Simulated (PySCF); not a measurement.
C₂CuNOS (singlet state).
Cartesian coordinates in Å at the PBE0-D3(BJ)/def2-SVP level; atoms count from 1:
```xyz
6
C2CuNOS angstrom
Cu     0.0071   -0.0106    0.7605
C     -0.0014   -0.0213    2.5678
O     -0.0054   -0.0350    3.6971
N      0.0172   -0.0077   -1.0404
C      0.0205   -0.0096   -2.2310
S      0.0251   -0.0118   -3.8233
```

Level of theory: PBE0-D3(BJ)/def2-SVP geometry optimisation, gas phase in PySCF.

Question: Which atoms are bound to Cu1, and at what distances?

Answer: 2 atoms: N4 1.801 Å, C2 1.807 Å. The nearest atom not counted as bound is O3, at 2.94 Å.

Question: What is the shape at Cu1?

Answer: Linear: angle 179.7°.

Question: What are the other bond lengths?

Answer: C2–O3 1.129 Å; N4–C5 1.191 Å; C5–S6 1.592 Å.

Question: Give some angles away from the centre.

Answer: Cu1–C2–O3 179.6°, Cu1–N4–C5 179.8°, N4–C5–S6 180.0°.

Question: What are the rotational constants (commonest isotopes, rigid rotor)?

Answer: B = 579.6 MHz (linear).

Point group: C∞v (every atom within 0.08 Å of its image). Charge 0, singlet. PBE0-D3(BJ)/def2-SVP frequencies: not computed here.

The PBE0-D3(BJ)/def2-SVP geometry optimisation behind this (6 atoms in its input) needed 2.2 min of wall time on one thread of AMD EPYC, with a peak memory of 0.42 GiB. The host was shared with other jobs.
